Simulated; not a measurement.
**Redistribution: C2H4Cl2Si + SiH3(SiH3) → C2H7ClSi2 + SiH3Cl**

Gas-phase species: C2H4Cl2Si `C=C[SiH](Cl)Cl`, singlet; SiH3(SiH3) (disilane), singlet; C2H7ClSi2 `C=C[SiH]([SiH3])Cl`, singlet; SiH3Cl `[SiH3]Cl`, singlet. The partners trade Cl for SiH3; both sit on Si, so the bond types are kept.

Shapes, held fixed at every level: PBE0-D4/def2-TZVP. Flexible molecules stand in one conformer, not always the lowest. Programs: an electronic-structure code. The zero-point and thermal change to 298 K, harmonic and unscaled (PBE0-D4/def2-TZVP), is +1.1 kJ/mol.

| level | kind | ΔH(298 K) (kJ/mol) | less CCSD(T)/CBS estimate |
| --- | --- | --- | --- |
| PBE-D4/def2-TZVPP | GGA | +16.0 | +2.1 |
| r2SCAN0-D4/def2-TZVPP | global hybrid | +16.0 | +2.1 |
| B2PLYP/def2-TZVPP | double hybrid | +14.1 | +0.2 |
| MP2/def2-TZVPP | perturbation theory | +14.3 | +0.4 |
| CCSD(T)/def2-SVP | coupled cluster or CI | +18.1 | +4.2 |
| CCSD(T)/def2-TZVPP | coupled cluster or CI | +14.9 | +1.0 |
| CCSD(T)/CBS estimate | coupled cluster or CI | +13.9 | 0.0 |

The highest level, CCSD(T)/CBS estimate, gives ΔH(298 K) = +13.9 kJ/mol; the levels span +13.9 to +18.1. The column of differences is taken from that level and isn't an error. No measured value is set beside it here. The CBS estimate extrapolates MP2 from def2-TZVPP and def2-QZVPP and adds CCSD(T) − MP2 in the triple-zeta set, cores frozen.

Run times: 28 timed runs behind this (inputs of 5 to 12 atoms) took 0.6 s to 2.4 min of wall time each (median 3.1 s), on 2 to 4 threads of AMD EPYC 9R45 or Intel Xeon Platinum 8581C (where recorded). Some hosts were shared with other jobs. The program was a development build.
